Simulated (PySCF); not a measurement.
Below is a simulated gas-phase N 1s photoelectron spectrum of `N#C[B@@H-](C)[NH3+]`.

Every computed line was given a Gaussian of 0.5 eV full width at half maximum and an area set by the number of equivalent atoms; the highest printed point is 100. Computed, not measured: delta-SCF UKS SCAN, pcX-2 on the ionised atom, pcseg-1 elsewhere, spin-free X2C in PySCF.

binding energy (eV), intensity and a bar:
```
    403.4          1 
    403.5          2 #
    403.6          8 ##
    403.7         20 ######
    403.8         42 #############
    403.9         70 #####################
    404.0         94 ############################
    404.1        100 ##############################
    404.2         86 ##########################
    404.3         59 ##################
    404.4         32 ##########
    404.5         14 ####
    404.6          5 #
    404.7          1 
    404.8          0 
    404.9          0 
    405.0          0 
    405.1          0 
    405.2          0 
    405.3          0 
    405.4          0 
    405.5          0 
    405.6          0 
    405.7          0 
    405.8          0 
    405.9          0 
    406.0          0 
    406.1          0 
    406.2          0 
    406.3          0 
    406.4          0 
    406.5          0 
    406.6          0 
    406.7          0 
    406.8          0 
    406.9          0 
    407.0          0 
    407.1          0 
    407.2          0 
    407.3          0 
    407.4          0 
    407.5          0 
    407.6          0 
    407.7          0 
    407.8          0 
    407.9          0 
    408.0          1 
    408.1          2 #
    408.2          8 ##
    408.3         20 ######
    408.4         42 #############
    408.5         70 #####################
    408.6         94 ############################
    408.7        100 ##############################
    408.8         85 ##########################
    408.9         58 ##################
    409.0         32 ##########
    409.1         14 ####
    409.2          5 #
    409.3          1 
    409.4          0
```

Question: How many maxima does the curve show, and how many computed lines lie under it?

Answer: The curve has 2 maxima (at 404.1 and 408.7 eV). Under it lie 2 lines from 2 inequivalent nitrogen sites.

Question: Decompose the envelope and assign each component. Numbering: `[CH3:1][B@@H-:2]([NH3+:3])[C:4]#[N:5]`.

Answer: 
| position (eV) | relative area | line | atoms | environment |
| --- | --- | --- | --- | --- |
| 404.08 | 1 | N 1s | N5 | cyano nitrogen |
| 408.68 | 1 | N 1s | N3 | nitrogen bonded to B and 3 H |

Question: What are the centre and the root-mean-square width of the whole band?

Answer: The area-weighted mean of the lines is 406.38 eV. Their own spread about it is 2.30 eV (rms) and each Gaussian has σ = 0.5/2.355 = 0.21 eV; the variances add, which gives 2.31 eV.

Question: Above which line width would these two lines show one maximum?

Answer: Two equal Gaussians merge once their distance is under 2σ = FWHM/1.177. With 4.60 eV between them that is a full width over 5.42 eV.

The listed N 1s values span 4.60 eV, from N5 (bonded to C (triple bond)) to N3 (bonded to 3 H and B). Summing the Pauling electronegativity differences to the bonded atoms, each weighted by its formal bond order, gives -1.47 for the lowest site and -3.52 for the highest; the largest sum, -1.47, belongs to N5, 4.60 eV below the top. The smallest sum, -3.52, belongs to N3, 4.60 eV above the lowest.

No satellites, vibrations or lifetime broadening are included. Isolated species at its PBE0-D3(BJ)/def2-SVP geometry, gas phase.

The PySCF run behind this (12 atoms in its input) took 26 s of wall time on one thread (processor not recorded).
